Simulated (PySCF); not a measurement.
**What settings do to a single point of [Tl(OCH3)2]−**

The sound run of [Tl(OCH3)2]− (singlet) uses PySCF 2.14.0, RKS B3LYP, Tl def2-SVP with ECP60, O def2-SVP, C def2-SVP, H def2-SVP; non-relativistic Hamiltonian with scalar-relativistic core potentials where named; density fitting; no spin-orbit coupling, grid (50, 194), threshold 1e-8 Eh and 55 cycles, at the relaxed geometry:

```xyz
11

Tl    0.0000    0.0000   -0.4915
O     1.7707    0.0693    0.9405
C     1.8954    0.0622    2.2959
H     2.9024   -0.3108    2.6430
H     1.7993    1.0740    2.7837
H     1.1568   -0.5771    2.8474
O    -1.7707   -0.0693    0.9405
C    -1.8954   -0.0622    2.2959
H    -2.9024    0.3108    2.6430
H    -1.7993   -1.0740    2.7837
H    -1.1568    0.5771    2.8474
```

There Tl1 has a Mulliken charge of 0.15 e and the dipole about the centre of mass is 3.65 D. Each run below changes one thing and starts from free metal ions and neutral atoms unless it says otherwise; with 55 cycles, smearing, a level shift and second-order steps follow where DIIS fails, and their cycles count. Energy shifts count from the sound run.

| change | outcome | cycles | energy shift (eV) | largest force component (eV/Å) | charge on Tl1 (e) | dipole about the centre of mass (D) |
| --- | --- | --- | --- | --- | --- | --- |
| all coordinates × 0.94 | converged | 10 | 1.08 | 4.00 | 0.10 | 2.31 |
| spin (2S) set to 8, limit 73 cycles | converged | 16 | 21.22 | 4.05 | -1.29 | 4.41 |
| start from a density of up to 30 smeared cycles (not counted) | converged | 7 | 0.0000 | 0.01 | 0.15 | 3.65 |
| H9 put 0.8 Å from Tl1, limit 75 cycles | converged | 15 | 36.58 | 113.58 | 0.38 | 4.67 |

Q: How does the run with this change end: threshold 1e-06?

A: outcome converged, cycles 9, energy shift (eV) 0.0000, largest force component (eV/Å) 0.01, charge on Tl1 (e) 0.15, dipole about the centre of mass (D) 3.65.

Unsound on purpose, so not properties of the compound: spin (2S) set to 8, limit 73 cycles; H9 put 0.8 Å from Tl1, limit 75 cycles.

Forces carry noise of the integration grid, about 0.01 to 0.03 eV/Å.

Timing: 7 timed runs behind this (inputs of 11 atoms) needed 4.1 to 43 s of wall time each (median 5.4 s), on 2 threads of Arm Neoverse V1. The hosts were shared with other jobs, which can slow a run.
